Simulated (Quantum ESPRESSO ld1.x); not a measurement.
The numbers below are computed, except where a source is named.
Pm I, 61 electrons, occupied as [Xe] 4f5 6s2. Level of theory: non-relativistic Kohn-Sham, LDA (Slater exchange, Perdew-Wang correlation), spin-polarised, spherical densities, point nucleus; open shells are filled with parallel spins first; relativity is left out, which matters for an element this heavy (ld1.x of Quantum ESPRESSO 7.5).

Normalised radial functions P(r) = r R(r), r in bohr:

```
   r/bohr * 6s up (the largest magnitude, 0.532, reaches the edge; | marks zero)
 0.001133                             *
 0.001831                             |*
 0.002959                             |*
 0.004782                             |*
 0.007728                             | *
  0.01259                             | *
  0.02035                             | *
  0.03288                             *
  0.05314                          *  |
  0.08587                          *  |
   0.1388                             | *
   0.2243                             |    *
   0.3624                         *   |
   0.5857                       *     |
   0.9466                             |        *
     1.53                             |       *
    2.492             *               |
    4.027  *                          |
    6.509              *              |
    10.52                          *  |
       17                             *
```

6s up: eigenvalue -3.527 eV, 5 radial nodes at r = 0.0318, 0.121, 0.311, 0.724, 1.83 bohr, <r> = 4.51 bohr, 90 % of the charge inside 6.65 bohr.

The calculation behind this needed 1.4 s (wall time) on one thread (processor not recorded).
